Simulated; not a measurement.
One change: `BC(=O)CO` becomes `NC(=O)CO`.

PBE0-D4/def2-TZVP geometries, multiplicity 1. Each molecule was computed in one conformer, which needn't be the lowest.

```csv
property,`BC(=O)CO`
HOMO energy (ωB97M-V/def2-TZVPP) / eV,-8.98
HOMO energy (PBE/def2-TZVPP) / eV,-5.14
HOMO–LUMO gap (ωB97M-V/def2-TZVPP) / eV,10.00
size of the dipole moment (ωB97M-V/def2-TZVPP) / D,4.98
HOMO–LUMO gap (B3LYP/def2-TZVPP) / eV,5.34
LUMO energy (PBE/def2-TZVPP) / eV,-1.84
```

(1) Give the same properties after the change, and the shifts. (Best estimate.)

## Answers

(1) The calculation gave: 
```csv
property,`NC(=O)CO`,shift
HOMO energy (ωB97M-V/def2-TZVPP) / eV,-9.63,-0.65
HOMO energy (PBE/def2-TZVPP) / eV,-5.57,-0.43
HOMO–LUMO gap (ωB97M-V/def2-TZVPP) / eV,11.58,1.58
size of the dipole moment (ωB97M-V/def2-TZVPP) / D,3.20,-1.78
HOMO–LUMO gap (B3LYP/def2-TZVPP) / eV,7.09,1.75
LUMO energy (PBE/def2-TZVPP) / eV,-0.46,1.38
```

With PBE0 the HOMO falls by 0.58 eV and the LUMO rises by 1.30 eV, so the gap widens by about 1.88 eV. PBE moves the HOMO by -0.43 eV and ωB97M-V by -0.65 eV. Dipoles are sizes alone; their direction can turn.

B3LYP here is the variant with VWN-RPA as its local correlation; programs differ in this.

Positive LUMOs are unbound, so they and the gaps depend on the basis.

Wall-clock times of runs on species here (10 atoms): PBE0-D4/def2-TZVPP single point (2 runs), 1.6 to 3.9 s each on 2 to 4 threads; PBE0-D4/def2-TZVP vibrational analysis, 3.2 min on 2 threads. They ran on Arm Neoverse V1 or Arm Neoverse V2. The hosts were shared with other jobs. The program was a development build.
